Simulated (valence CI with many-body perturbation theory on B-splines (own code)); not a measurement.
Values are calculated unless marked as measured or tabulated.
# Energy levels of Th⁵⁷⁺

Level of theory: relativistic CI+MBPT: five valence electrons over a frozen Dirac-Fock core [Ar] 3d10, a basis of 9 s, 9 p, 8 d, 6 f, 3 g, 1 h functions for each j, with the one-electron correlation potential Σ1 (screened to all orders), the two-electron term Σ2, the three-electron term Σ3, Breit, model QED; selected single and double excitations, second order for the rest, scaled by the run's own slope (own B-spline code, finite nucleus).

No measured spectrum was set against this ion. As an estimate, large intervals hold to a few tenths of a per cent, small ones and those within an open d or f shell to about a per cent. Among the levels kept, up to 620 cm⁻¹ of a level comes from second order outside the variational space, and about a tenth of that is noise between levels of different J, which matters for small intervals.

Levels 1 to 34 of 34, with energies above the lowest level, (4s^2 4p1/2^2 4p3/2) J=3/2. "Leading %" is the weight of the configuration and term that name the level; weights of strongly mixed levels are sums over their largest components and can fall short, so below about 35 % the name and the second component can differ from the true leading terms, or belong to a minority configuration. In the jj column 3d3/2^4 stands for four electrons in 3d with j = 3/2.

| No. | Configuration | Term | J | E (Ry) | Leading % | g | Leading jj | Second component |
| --- | --- | --- | --- | --- | --- | --- | --- | --- |
| 1 | 4s²4p³ | ²P° | 3/2 | 0.000 | 48 | 1.341 | 4s^2 4p1/2^2 4p3/2 (100 %) | 27 % 4s²4p³ ²D° |
| 2 | 4s²4p²4d | ²D | 3/2 | 15.623 | 42 | 0.784 | 4s^2 4p1/2^2 4d3/2 (99 %) | 33 % 4s²4p²4d ⁴F |
| 3 | 4s²4p³ | ⁴S° | 3/2 | 19.552 | 55 | 1.458 | 4s^2 4p1/2 4p3/2^2 (99 %) | 44 % 4s²4p³ ²D° |
| 4 | 4s²4p³ | ²D° | 5/2 | 20.070 | 99 | 1.191 | 4s^2 4p1/2 4p3/2^2 (99 %) |  |
| 5 | 4s²4p²4d | ²D | 5/2 | 20.487 | 34 | 1.199 | 4s^2 4p1/2^2 4d5/2 (98 %) | 20 % 4s²4p²4d ⁴D |
| 6 | 4s²4p³ | ²P° | 1/2 | 20.744 | 99 | 0.654 | 4s^2 4p1/2 4p3/2^2 (99 %) |  |
| 7 | 4s4p⁴ | ⁴P | 5/2 | 30.059 | 68 | 1.465 | 4s 4p1/2^2 4p3/2^2 (96 %) | 29 % 4s4p⁴ ²D |
| 8 | 4s4p⁴ | ²S | 1/2 | 31.549 | 61 | 2.045 | 4s 4p1/2^2 4p3/2^2 (94 %) | 25 % 4s4p⁴ ⁴P |
| 9 | 4s4p⁴ | ²P | 3/2 | 31.693 | 45 | 1.177 | 4s 4p1/2^2 4p3/2^2 (90 %) | 32 % 4s4p⁴ ²D |
| 10 | 4s²4p²4d | ⁴F | 5/2 | 35.071 | 46 | 0.959 | 4s^2 4p1/2 4p3/2 4d3/2 (99 %) | 45 % 4s²4p²4d ²F |
| 11 | 4s²4p²4d | ⁴F | 3/2 | 35.150 | 39 | 0.898 | 4s^2 4p1/2 4p3/2 4d3/2 (98 %) | 27 % 4s²4p²4d ⁴D |
| 12 | 4s²4p²4d | ⁴D | 1/2 | 35.155 | 80 | 0.190 | 4s^2 4p1/2 4p3/2 4d3/2 (99 %) | 15 % 4s²4p²4d ²P |
| 13 | 4s²4p²4d | ²G | 7/2 | 35.616 | 54 | 1.022 | 4s^2 4p1/2 4p3/2 4d3/2 (98 %) | 25 % 4s²4p²4d ²F |
| 14 | 4s²4p²4d | ²D | 5/2 | 37.051 | 37 | 1.157 | 4s^2 4p1/2 4p3/2 4d3/2 (96 %) | 24 % 4s²4p²4d ²F |
| 15 | 4s²4p²4d | ²D | 3/2 | 37.247 | 35 | 1.193 | 4s^2 4p1/2 4p3/2 4d3/2 (91 %) | 26 % 4s²4p²4d ²P |
| 16 | 4s²4p²4d | ²P | 1/2 | 37.330 | 38 | 1.693 | 4s^2 4p1/2 4p3/2 4d3/2 (95 %) | 34 % 4s²4p²4d ⁴P |
| 17 | 4s²4p²4f | ²F° | 5/2 | 37.658 | 40 | 0.847 | 4s^2 4p1/2^2 4f5/2 (98 %) | 30 % 4s²4p²4f ⁴G° |
| 18 | 4s²4p²4f | ²F° | 7/2 | 39.125 | 36 | 1.138 | 4s^2 4p1/2^2 4f7/2 (98 %) | 17 % 4s²4p²4f ⁴F° |
| 19 | 4s²4p²4d | ⁴D | 7/2 | 39.220 | 48 | 1.307 | 4s^2 4p1/2 4p3/2 4d5/2 (100 %) | 36 % 4s²4p²4d ⁴F |
| 20 | 4s²4p²4d | ²G | 9/2 | 39.815 | 63 | 1.183 | 4s^2 4p1/2 4p3/2 4d5/2 (99 %) | 36 % 4s²4p²4d ⁴F |
| 21 | 4s²4p²4d | ²P | 3/2 | 39.863 | 46 | 1.340 | 4s^2 4p1/2 4p3/2 4d5/2 (97 %) | 24 % 4s²4p²4d ⁴P |
| 22 | 4s²4p²4d | ²F | 5/2 | 40.056 | 36 | 1.117 | 4s^2 4p1/2 4p3/2 4d5/2 (98 %) | 27 % 4s²4p²4d ²D |
| 23 | 4s²4p³ | ²P° | 3/2 | 40.390 | 51 | 1.313 | 4s^2 4p3/2^3 (99 %) | 28 % 4s²4p³ ²D° |
| 24 | 4s²4p²4d | ⁴P | 5/2 | 41.049 | 38 | 1.282 | 4s^2 4p1/2 4p3/2 4d5/2 (96 %) | 38 % 4s²4p²4d ²D |
| 25 | 4s²4p²4d | ²F | 7/2 | 41.161 | 63 | 1.130 | 4s^2 4p1/2 4p3/2 4d5/2 (97 %) | 17 % 4s²4p²4d ⁴F |
| 26 | 4s²4p²4d | ²D | 3/2 | 41.413 | 60 | 0.934 | 4s^2 4p1/2 4p3/2 4d5/2 (98 %) | 22 % 4s²4p²4d ²P |
| 27 | 4s²4p²4d | ²P | 1/2 | 41.557 | 56 | 1.212 | 4s^2 4p1/2 4p3/2 4d5/2 (97 %) | 37 % 4s²4p²4d ²S |
| 28 | 4s4p³4d | ⁴D° | 5/2 | 45.451 | 29 | 1.256 | 4s 4p1/2^2 4p3/2 4d3/2 (97 %) | 18 % 4s4p³4d ⁶D° |
| 29 | 4s4p³4d | ⁴D° | 3/2 | 45.514 | 28 | 1.270 | 4s 4p1/2^2 4p3/2 4d3/2 (97 %) | 22 % 4s4p³4d ⁶D° |
| 30 | 4s4p³4d | ⁴P° | 1/2 | 45.539 | 47 | 2.356 | 4s 4p1/2^2 4p3/2 4d3/2 (98 %) | 27 % 4s4p³4d ⁶D° |
| 31 | 4s4p³4d | ⁴F° | 7/2 | 45.973 | 23 | 1.243 | 4s 4p1/2^2 4p3/2 4d3/2 (94 %) | 17 % 4s4p³4d ²F° |
| 32 | 4s4p³4d | ²D° | 3/2 | 46.864 | 31 | 1.002 | 4s 4p1/2^2 4p3/2 4d3/2 (90 %) | 13 % 4s4p³4d ⁴D° |
| 33 | 4s4p³4d | ²F° | 5/2 | 47.456 | 34 | 0.922 | 4s 4p1/2^2 4p3/2 4d3/2 (94 %) | 22 % 4s4p³4d ⁴G° |
| 34 | 4s4p³4d | ⁴D° | 1/2 | 47.471 | 46 | 0.545 | 4s 4p1/2^2 4p3/2 4d3/2 (95 %) | 28 % 4s4p³4d ²P° |

The ionisation energy to 4s²4p² ³P0 of the next ion comes out as 3595.6 eV (NIST: 3593 ± 6 eV (theoretical)). All 34 levels together are meant to be complete up to 47.812 Ry.

Timing: the calculation behind this took 57 s of wall time on one thread of Intel Xeon 6975P-C (Granite Rapids). The host was shared with other jobs.
